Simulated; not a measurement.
`O[SiH2][CH2][GeH3]` + `N[SiH3]` → `[SiH3]N[CH2][GeH3]` + `O[SiH3]` at 500 K and 1 bar (substitution at a C–Si bond).

Computed with an electronic-structure code on PBE0-D4/def2-TZVP structures; ΔE is electronic, products minus reactants. CBS: MP2 limit from def2 TZ/QZ plus the TZ coupled-cluster correction, frozen cores. This one scheme is used for every species. For Ge outer-core shells are correlated without core-valence functions, which leaves a few kJ/mol of doubt a bond. Scalar relativity is left out up to krypton. One conformer a species, not always the lowest.

| species | CCSD(T)/CBS energy (Eh) | H − E (kJ/mol) | S (J/(mol·K)) |
| --- | --- | --- | --- |
| `O[SiH2][CH2][GeH3]` | -2483.27897 | 266.2 | 441.7 |
| `N[SiH3]` | -346.80422 | 161.3 | 303.9 |
| `[SiH3]N[CH2][GeH3]` | -2463.35379 | 295.2 | 444.6 |
| `O[SiH3]` | -366.69042 | 127.5 | 292.9 |

H − E and S are ideal-gas, rigid-rotor, harmonic terms from PBE0-D4/def2-TZVP, for one conformer and one mirror image of each species. 1 Eh = 2625.50 kJ/mol, R = 8.31446 J/(mol·K).

By hand: ΔE, ΔH, ΔS and ΔG.

ΔE = (-2463.35379) + (-366.69042) − (-2483.27897) − (-346.80422) = 0.03898 Eh = 102.3 kJ/mol. Δ(H − E) = 295.2 + 127.5 − 266.2 − 161.3 = -4.8, so ΔH = 97.5 kJ/mol. ΔS = 444.6 + 292.9 − 441.7 − 303.9 = -8.1 J/(mol·K). ΔG = 97.5 − 500 × (-8.1)/1000 = 101.5 kJ/mol.

By hand: the equilibrium constant, and the temperature at which ΔG would vanish if ΔH and ΔS stayed fixed.

log₁₀ K = −ΔG/(RT ln 10) = -10.6. ΔH and −TΔS have one sign here, so there is no such temperature.

The number of gas molecules stays the same, so ΔS is small and ΔH decides. A doubt of 5 kJ/mol in ΔE shifts log₁₀ K by 0.5 here. Other conformers and mirror images would add mixing entropy, several J/(mol·K) or more a flexible species. Modes under 60 cm⁻¹, often nearly free rotors, make the harmonic entropy too high. These are equilibria of isolated gas molecules and say nothing of rates. Largest T1 diagnostic: 0.011 (customary marks: 0.02 for closed shells, 0.045 for open ones).

ΔS is within the doubt of such terms, so its sign, and with it that verdict, could turn.

Wall times of runs on species here (6 to 13 atoms): PBE0-D4/def2-TZVP relaxation (4 runs), 4 to 78 s each; PBE0-D4/def2-TZVP vibrational analysis (4 runs), 15 s to 4.9 min each. They ran on 2 to 4 threads of Arm Neoverse V1 or Arm Neoverse V2 (where recorded). Some hosts were shared, so the times are rough. The program was a development build.
